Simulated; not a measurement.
Isolated molecules relaxed with PBE0-D4/def2-TZVP; ΔE leaves out vibrations. CBS: MP2 limit from def2 TZ/QZ plus the TZ coupled-cluster correction, frozen cores. This one scheme is used for every species. Each species was taken in one conformer, which may not be the lowest.

Consider the ligand exchange at a B–O bond: `COB(N)F` + NH₃ → `NB(N)F` + CH₃OH.

`COB(N)F`:

```xyz
10

C    -0.091    1.187   -1.203
O     0.522    0.152   -0.461
B    -0.145   -0.451    0.558
N     0.458   -1.475    1.299
F    -1.397   -0.068    0.865
H     0.608    1.489   -1.983
H    -0.314    2.051   -0.571
H    -1.020    0.849   -1.670
H     1.389   -1.796    1.109
H    -0.010   -1.938    2.056
```

NH₃:

Z-matrix (Å, degrees):
```
N
H 1 1.013
H 1 1.013 2 107.1
H 1 1.013 2 107.1 3 -114.5
```

`NB(N)F`:

Z-matrix (Å, degrees):
```
N
B 1 1.409
H 1 1.003 2 121.2
H 1 1.002 2 124.3 3 -180.0
N 2 1.409 1 124.8 3 -180.0
F 2 1.350 1 117.6 3 0.0
H 5 1.002 2 124.3 1 0.0
H 5 1.003 2 121.2 1 180.0
```

CH₃OH:

Z-matrix (Å, degrees):
```
C
O 1 1.409
H 1 1.097 2 112.4
H 1 1.090 2 107.0 3 -118.5
H 1 1.097 2 112.4 3 123.0
H 2 0.959 1 108.5 3 -61.6
```

```
  species  CCSD/def2-TZVPP energy (Eh)
`COB(N)F`                   -295.49316
      NH₃                    -56.46834
 `NB(N)F`                   -236.40724
    CH₃OH                   -115.54074
```

Work out ΔE.

ΔE = (-236.40724) + (-115.54074) − (-295.49316) − (-56.46834) = 0.01352 Eh = +8.5 kcal/mol. CCSD(T)/CBS gives +8.2 kcal/mol.

Largest T1 diagnostic among the species: 0.011.

Wall times of runs on species here (4 to 10 atoms): PBE0-D4/def2-TZVPP single point (4 runs), 0.46 to 4.3 s each; PBE0-D4/def2-TZVP vibrational analysis (3 runs), 7.5 to 55 s each. They ran on 2 threads of AMD EPYC 7R13 (where recorded). Some hosts were shared, so the times are rough. The program was a development build.
